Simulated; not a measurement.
BH5O (SMILES B.O) moved off its minimum; all values from the program, cores frozen in correlated methods.
(charge 0, multiplicity 1)
```xyz
7

B      0.7762     0.0867     0.4422
H      1.2451    -1.1647     0.3485
H      1.4575     0.8298    -0.3725
H      0.6868     0.5867     1.4881
O     -0.6078    -0.1349    -0.1782
H     -0.7013    -0.4674    -1.0848
H     -1.2388     0.6867    -0.3650
```

```json
[
 {"level": "HF/def2-TZVPP", "largest force (eV/Å)": "7.54", "on atom": "O5", "rms difference from CCSD(T)/cc-pVTZ (eV/Å)": "0.560", "dipole (D)": "5.66"},
 {"level": "PBE/def2-TZVPP", "largest force (eV/Å)": "5.04", "on atom": "O5", "rms difference from CCSD(T)/cc-pVTZ (eV/Å)": "0.264", "dipole (D)": "5.32"},
 {"level": "r2SCAN/def2-TZVPP", "largest force (eV/Å)": "5.54", "on atom": "O5", "rms difference from CCSD(T)/cc-pVTZ (eV/Å)": "0.087", "dipole (D)": "5.42"},
 {"level": "B3LYP/def2-TZVPP", "largest force (eV/Å)": "5.63", "on atom": "O5", "rms difference from CCSD(T)/cc-pVTZ (eV/Å)": "0.078", "dipole (D)": "5.41"},
 {"level": "wB97M-V/def2-TZVPP", "largest force (eV/Å)": "5.87", "on atom": "O5", "rms difference from CCSD(T)/cc-pVTZ (eV/Å)": "0.060", "dipole (D)": "5.50"},
 {"level": "MP2/cc-pVTZ", "largest force (eV/Å)": "5.76", "on atom": "O5", "rms difference from CCSD(T)/cc-pVTZ (eV/Å)": "0.058", "dipole (D)": "5.49"},
 {"level": "CCSD(T)/cc-pVTZ", "largest force (eV/Å)": "5.82", "on atom": "O5", "rms difference from CCSD(T)/cc-pVTZ (eV/Å)": "0.000", "dipole (D)": "5.47"}
]
```

The differences count from one level among others, with limits of its own. Forces at CCSD(T)/cc-pVTZ (eV/Å):

```
atom      Fx      Fy      Fz
----  ------  ------  ------
B1     3.627  -1.207  -2.027
H2    -0.640   1.870   0.478
H3    -0.825  -0.718   0.821
H4    -0.463   0.115   0.865
O5    -4.877   2.541  -1.918
H6     1.094  -0.782   0.279
H7     2.084  -1.819   1.503
```
